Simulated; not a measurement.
`OCO[SiH2][SiH3]` + `C[N]([SiH3])[ZnH]` → `C[SiH2]OCO` + `[SiH3][N]([SiH3])[ZnH]`  (redistribution)

Gas-phase electronic energies from the program, PBE0-D4/def2-TZVP geometries. CCSD(T)/CBS is the MP2 limit (def2-TZVPP, def2-QZVPP) plus CCSD(T) − MP2 in def2-TZVPP, frozen cores. Functionals use def2-TZVPP. Scalar relativity is left out up to krypton. One conformer a species, not always the lowest.

`OCO[SiH2][SiH3]`:

```xyz
13

O    -2.546    1.436   -0.223
C    -1.335    1.044    0.312
O    -1.162   -0.341    0.149
Si    0.236   -1.155    0.481
Si    2.031   -0.437   -0.853
H    -3.247    0.979    0.252
H    -0.567    1.601   -0.236
H    -1.265    1.287    1.384
H     0.611   -0.982    1.916
H    -0.066   -2.586    0.233
H     2.319    1.007   -0.625
H     1.742   -0.637   -2.298
H     3.247   -1.217   -0.491
```

`C[N]([SiH3])[ZnH]`:

```xyz
11

C     0.221    1.451    0.046
N    -0.262    0.081   -0.050
Si    0.862   -1.191    0.163
Zn   -2.009   -0.343   -0.389
H     0.657    1.663    1.032
H    -0.580    2.179   -0.107
H     0.992    1.667   -0.705
H     1.968   -1.172   -0.841
H     1.515   -1.178    1.507
H     0.099   -2.467    0.013
H    -3.463   -0.690   -0.670
```

`C[SiH2]OCO`:

```xyz
13

C    -0.665   -2.083   -0.687
Si   -0.752   -0.357   -0.010
O     0.803    0.220    0.033
C     1.100    1.583    0.102
O     0.552    2.199    1.226
H    -1.662   -2.531   -0.714
H    -0.029   -2.712   -0.059
H    -0.258   -2.088   -1.700
H    -1.354   -0.369    1.351
H    -1.570    0.536   -0.880
H     2.193    1.665    0.087
H     0.680    2.117   -0.757
H     0.963    1.821    2.009
```

`[SiH3][N]([SiH3])[ZnH]`:

Cartesian coordinates in Å:
```
Si 0.862 1.030 -0.908
N -0.158 -0.119 -0.135
Si -0.112 -0.472 1.547
Zn -1.378 -1.027 -1.175
H 0.502 1.080 -2.356
H 0.702 2.399 -0.341
H 2.305 0.671 -0.804
H -1.162 -1.490 1.844
H 1.203 -1.027 1.976
H -0.382 0.731 2.384
H -2.382 -1.776 -2.031
```

(1) Is it downhill or uphill in electronic energy at CCSD(T)/CBS, and by how much? (Best estimate.)

(2) What do these levels give: ωB97X-V, ωB97M-V, r2SCAN, MP2/def2-TZVPP, CCSD/def2-TZVPP, SCS-MP2/def2-QZVPP? (Best estimate.)

Largest T1 diagnostic among the species: 0.015.

## Answers

(1) Computed: Downhill: ΔE = -178.5 kJ/mol.

(2) The program gave: ωB97X-V -169.6, ωB97M-V -180.1, r2SCAN -170.9, MP2/def2-TZVPP -188.0, CCSD/def2-TZVPP -177.9, SCS-MP2/def2-QZVPP -186.6 kJ/mol.

From PBE to PBE0 (25 % exact exchange), in def2-TZVPP and without D4, ΔE moves by −11.5 kJ/mol.

Wall times of runs on species here (11 to 13 atoms): PBE0-D4/def2-TZVPP single point (4 runs), 1.9 to 4.3 s each; wB97X-V/def2-TZVPP single point (4 runs), 4.8 to 11 s each; wB97M-V/def2-TZVPP single point (4 runs), 6.5 to 16 s each; PBE0-D4/def2-TZVP relaxation (4 runs), 19 to 62 s each; PBE0-D4/def2-TZVP vibrational analysis (3 runs), 85 s to 3.8 min each; CCSD(T)/def2-TZVPP single point (2 runs), 3.5 to 4.8 min each. They ran on 4 threads of various Arm Neoverse and Intel Xeon processors. The hosts were shared, and the program was a development build.
